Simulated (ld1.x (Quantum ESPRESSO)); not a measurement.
# LDA (PZ) PAW dataset for As, scalar-relativistic all-electron reference.

* Element: arsenic (As)
* Generator: ld1.x (Quantum ESPRESSO) 7.5
* Type: PAW
* Functional: LDA (PZ)
* Relativity: scalar-relativistic
* Frozen core: [Ar]
* Valence charge: 15
* Reference configuration: 3d10 4s2 4p3
* Partial waves: 4s (bound): rcut 1.35, rcutus 1.60 bohr; 4s channel at 1.95 Ry: rcut 1.35, rcutus 1.60 bohr; 4p (bound): rcut 1.45, rcutus 1.85 bohr; 4p channel at 1.1 Ry: rcut 1.45, rcutus 1.85 bohr; 3d (bound): rcut 0.95, rcutus 1.35 bohr; 3d channel at -1.55 Ry: rcut 0.95, rcutus 1.35 bohr
* Local potential: all-electron potential smoothed inside 1.15 bohr (lloc = -1)
* Core correction: Bessel-smoothed model core, default radius (core density twice the valence density)
* Augmentation charge: PSQ, inside the norm-conserving radii

All-electron outer shells of the reference configuration (LDA (PZ), scalar-relativistic, ld1.x):

```json
{"shell": "3s", "level (eV)": "-189.50", "outermost node (bohr)": "0.25", "outermost maximum (bohr)": "0.52"}
{"shell": "3p", "level (eV)": "-133.41", "outermost node (bohr)": "0.22", "outermost maximum (bohr)": "0.52"}
{"shell": "3d", "level (eV)": "-40.89", "outermost node (bohr)": "–", "outermost maximum (bohr)": "0.47"}
{"shell": "4s", "level (eV)": "-14.70", "outermost node (bohr)": "0.73", "outermost maximum (bohr)": "1.61"}
{"shell": "4p", "level (eV)": "-5.35", "outermost node (bohr)": "0.78", "outermost maximum (bohr)": "1.97"}
```

What the tests gave:

```
Cutoffs needed                            : 70 Ry and 110 Ry (the cutoffs (Ry, on a coarse ladder) from which the occupation-weighted sum of valence levels, in a spherical-Bessel basis at the reference potential, stays within 10 and 1 mRy of its value at 400 Ry)
Ghost test                                : no extra level below or beside the all-electron valence levels (s, p, d, f tested) (spherical-Bessel basis up to 400 Ry, 20 bohr box)
Configuration tests                       : 1 of 9 tests not solved or not reliable; not counted: 3d10 4s1 4p0 (solver errors, printed error -2026 eV)
Lowest eigenvalue of the overlap operator : 0.23 (d channel)
Density cutoff estimated by the generator : 439 Ry
```

Generation and tests took about 1.8 s on one core of a shared server CPU.
